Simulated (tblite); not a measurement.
Compound: C5H13OPSi2.
Numbering: `[PH2:1][Si@H:2]1[CH2:3][Si@@H:4]([O:5][CH:6]2[CH2:7][CH2:8]2)[CH2:9]1` (hydrogens: H10, H11 on P1; H12 on Si2; H13, H14 on C3; H15 on Si4; H16 on C6; H17, H18 on C7; H19, H20 on C8; H21, H22 on C9)

A start from a force field or distance geometry was refined with GFN2-xTB geometry optimisation, gas phase (tblite). Values at the start:

```tsv
coordinate	start
P1–Si2	2.188 Å
P1–H10	1.446 Å
P1–H11	1.467 Å
Si2–C3	1.874 Å
Si2–H12	1.476 Å
C3–Si4	1.868 Å
C3–H13	1.102 Å
C3–H14	1.103 Å
Si4–O5	1.683 Å
Si4–H15	1.488 Å
O5–C6	1.400 Å
C6–C7	1.480 Å
C6–H16	1.127 Å
C7–C8	1.505 Å
C7–H17	1.134 Å
C7–H18	1.095 Å
P1–Si2–C3	114.7°
P1–Si2–C9	116.2°
Si2–C3–Si4	85.0°
C3–Si2–C9	86.2°
Si4–O5–C6	105.5°
O5–Si4–C9	117.2°
O5–C6–C7	122.5°
O5–C6–C8	110.1°
```

Problem. How do these coordinates change at the GFN2-xTB level?

Solution. 
```tsv
coordinate	GFN2-xTB (Å or °)	change
P1–H11	1.386	-0.081
Si4–O5	1.620	-0.063
P1–H10	1.383	-0.063
P1–Si2	2.248	+0.060
C7–H17	1.079	-0.055
C3–Si4	1.917	+0.049
Si2–C3	1.919	+0.045
C6–H16	1.086	-0.041
Si4–H15	1.463	-0.025
C3–H14	1.085	-0.018
C6–C7	1.497	+0.017
O5–C6	1.383	-0.017
C3–H13	1.087	-0.015
C7–H18	1.080	-0.015
Si2–H12	1.473	-0.003
C7–C8	1.502	-0.003
Si4–O5–C6	130.8	+25.3
O5–Si4–C9	107.0	-10.2
O5–C6–C8	117.7	+7.6
Si2–C3–Si4	90.5	+5.5
P1–Si2–C9	111.2	-5.0
P1–Si2–C3	110.1	-4.6
O5–C6–C7	119.1	-3.4
C3–Si2–C9	88.5	+2.3
```

The energy falls by 168.9 kJ/mol over 234 L-BFGS steps, the largest force on an atom goes from 2.36 to 0.009 eV/Å, and the atoms move by 1.960 Å rms after alignment. The bond that changes most is P1–H11 (three-coordinate phosphorus to P–H hydrogen), which shortens by 0.081 Å. Bonds longer at the end by more than 0.005 Å: 6 of 23; shorter: 15. Among the dihedrals that turn most is Si4–O5–C6–C7, from 161° to 80°. Rotational constants go from 4299, 365.8, 356.6 to 1302, 752.8, 560.3 MHz.

Its GFN2-xTB frequencies are all real (lowest 30 cm⁻¹). One conformer, not necessarily the lowest. 3 starts were optimised and ended at 0.00, 0.22 and 0.38 kcal/mol (GFN2-xTB); the lowest of these is shown.

The numbers are calculated, not measured.

Wall times with 22 atoms in the input: GFN2-xTB harmonic vibrations run, 5 s; GFN2-xTB geometry optimisation, 11 s. They ran on one thread of Intel Xeon at 2.5 GHz. Each time covers all that its run computed. The hosts were shared with other jobs.
